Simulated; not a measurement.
## Match the barriers

Saddle point of C3H9NSi, singlet (CH₆Si ([CH3][SiH3]) + C₂H₃N (CC#N) → C₃H₉NSi (CC(C)=N[SiH3]); bonds formed: Si1–N6, C2–C7; bonds broken: Si1–C2), PBE0-D4/def2-TZVP structure:

| atom | x (Å) | y (Å) | z (Å) |
| --- | --- | --- | --- |
| Si1 | -1.4776 | -0.2296 | 1.2969 |
| C2 | 0.5413 | -0.9621 | 0.5471 |
| H3 | -2.7085 | -0.5803 | 0.5412 |
| H4 | -1.4330 | -1.3168 | 2.3383 |
| H5 | -1.5572 | 0.9931 | 2.1381 |
| N6 | -0.8523 | 0.9030 | -0.2640 |
| C7 | 0.2024 | 0.6047 | -0.7359 |
| C8 | 1.2201 | 0.8859 | -1.7493 |
| H9 | -0.2320 | -1.2938 | -0.1294 |
| H10 | 1.1621 | -1.7881 | 0.9003 |
| H11 | 0.6847 | -0.0655 | 1.1301 |
| H12 | 0.9229 | 1.7496 | -2.3479 |
| H13 | 2.1792 | 1.0831 | -1.2685 |
| H14 | 1.3479 | 0.0169 | -2.3969 |

Computed with an electronic-structure code (basis: def2-TZVPP, with def2-QZVPP for the basis limit); correlated methods freeze the cores. B3LYP uses VWN-RPA correlation. Extrapolation: Hartree–Fock as exp(−7.88 √X), correlation as X^−2.97. Four methods, as single points on the PBE0-D4 structures, gave these electronic barriers from the start structure: 276.0, 321.2, 327.6, 435.1 kJ/mol.

Task: The methods were, in alphabetical order, B3LYP-D4, CCSD(T), HF, PBE-D4. Which gave which? (Judge from chemistry; the calculation decides.)

Result: By the calculation: PBE-D4 276.0; B3LYP-D4 321.2; CCSD(T) 327.6; HF 435.1 kJ/mol. For comparison, CCSD(T) at an estimated basis limit (MP2 extrapolated from triple and quadruple zeta, plus CCSD(T) − MP2 in triple zeta) gives 323.7 kJ/mol.

T1 diagnostic: at most 0.015.

Labels in which every atom is bracketed show which atoms are joined, not bond orders.

For scale, one of the runs: CCSD(T)/def2-TZVPP, 292 basis functions, launched by `dft run in.yaml --threads 8 --pin off --events-out ev --progress --plain --max-ram 19148MiB`. Hardware: 8 CPU threads of an Intel Xeon Platinum 8488C, shared host. Wall time 89 s; peak host memory 9.4 GiB.
